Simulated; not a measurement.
Gas-phase electronic energies from the program, PBE0-D4/def2-TZVP geometries. CCSD(T)/CBS is the MP2 limit (def2-TZVPP, def2-QZVPP) plus CCSD(T) − MP2 in def2-TZVPP, frozen cores. This one scheme is used for every species. Functionals use def2-TZVPP. B3LYP here is the variant with VWN-RPA as its local correlation; programs differ in this. One conformer a species, not always the lowest.

Reaction (formal exchange of groups at the Si–B bond): `CB(C)[SiH2]Cl` + `C#C[SiH3]` → `[SiH3]C#C[SiH2]Cl` + `CBC`

```json
{"level": "PBE-D4", "ΔE (kcal/mol)": "-9.6", "difference from CCSD(T)/CBS": "2.5"}
{"level": "PBE0-D4", "ΔE (kcal/mol)": "-10.4", "difference from CCSD(T)/CBS": "1.7"}
{"level": "B3LYP-D4", "ΔE (kcal/mol)": "-12.0", "difference from CCSD(T)/CBS": "0.1"}
{"level": "B2PLYP", "ΔE (kcal/mol)": "-13.6", "difference from CCSD(T)/CBS": "-1.5"}
{"level": "PBE", "ΔE (kcal/mol)": "-10.4", "difference from CCSD(T)/CBS": "1.7"}
{"level": "r2SCAN", "ΔE (kcal/mol)": "-12.0", "difference from CCSD(T)/CBS": "0.1"}
{"level": "PBE0", "ΔE (kcal/mol)": "-11.0", "difference from CCSD(T)/CBS": "1.1"}
{"level": "HF/def2-TZVPP", "ΔE (kcal/mol)": "-15.4", "difference from CCSD(T)/CBS": "-3.3"}
{"level": "MP2/def2-TZVPP", "ΔE (kcal/mol)": "-14.1", "difference from CCSD(T)/CBS": "-2.0"}
{"level": "CCSD(T)/def2-TZVPP", "ΔE (kcal/mol)": "-12.2", "difference from CCSD(T)/CBS": "-0.1"}
{"level": "CCSD(T)/CBS", "ΔE (kcal/mol)": "-12.1", "difference from CCSD(T)/CBS": "0"}
```

Largest T1 diagnostic among the species: 0.013.

In def2-TZVPP, CCSD(T) changes the Hartree–Fock value by +3.2 kcal/mol (the triples alone add +0.2 kcal/mol) and MP2 changes it by +1.4 kcal/mol. The D4 term adds +1.2 kcal/mol with B3LYP and +0.7 kcal/mol with PBE0; it sums over pairs of atoms, weighted by their polarisabilities, and B3LYP, whose exchange is more repulsive, gets the larger term.

CCSD(T)/CBS has its own doubt, a few kJ/mol and more with outer-core shells, so smaller differences from it don't rank the levels.

Wall-clock times of runs on species here (7 to 13 atoms): PBE-D4/def2-TZVPP single point (4 runs), 0.85 to 4.7 s each on 2 to 4 threads; PBE0-D4/def2-TZVPP single point (4 runs), 0.85 to 7 s each on 2 to 4 threads; CCSD(T)/def2-QZVPP single point, 22 s on one NVIDIA H100 GPU, with 2 threads; MP2/def2-QZVPP single point (3 runs), 4.9 to 32 s each on 2 to 4 threads; PBE0-D4/def2-TZVP relaxation (4 runs), 4.9 to 59 s each on 2 to 4 threads; PBE0-D4/def2-TZVP vibrational analysis (3 runs), 29 s to 5.9 min each on 2 threads. The processor was Arm Neoverse V1 (where recorded). Some hosts and some GPUs were shared with other jobs. The program was a development build.
